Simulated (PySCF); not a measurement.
O (SMILES [O+]), charge +1, quartet; CCSD/pcseg-1 (PySCF).

A correct input:

The PySCF input:
```python
from pyscf import gto, scf, cc

mol = gto.M(
    atom='''
O     0.000000    0.000000    0.000000
''',
    basis='pcseg-1',
    charge=1,
    spin=3,
    verbose=4,
)

mf = scf.UHF(mol)
mf.kernel()

mycc = cc.CCSD(mf)
mycc.kernel()
print('E(CCSD) = %.10f' % mycc.e_tot)
```

It converges to -74.40338 Eh.

Edit:
```diff
     charge=1,
-    spin=3,
+    spin=5,
 )
```

Problem. What happens when this is run?

Solution. The spin was typed as 5, another state of the same parity. The run ends without an error, but with the wrong result: -72.91076 Eh against -74.40338 Eh for the correct input (936.6 kcal/mol). Signs: electrons (alpha, beta) 6, 1 in place of 5, 2; <S^2> 8.75 in place of 3.75.

Edit:
```diff
 mf = scf.UHF(mol)
+mf.max_cycles = 200
+mf.conv_tol = 1e-2
 mf.kernel()
```

Problem. What does the program do after this edit?

Solution. mf.max_cycles is no attribute (max_cycle is), and conv_tol is loose. The run ends without an error and gives nearly the same energy, 6.5 µEh from the correct input's -74.40338 Eh.
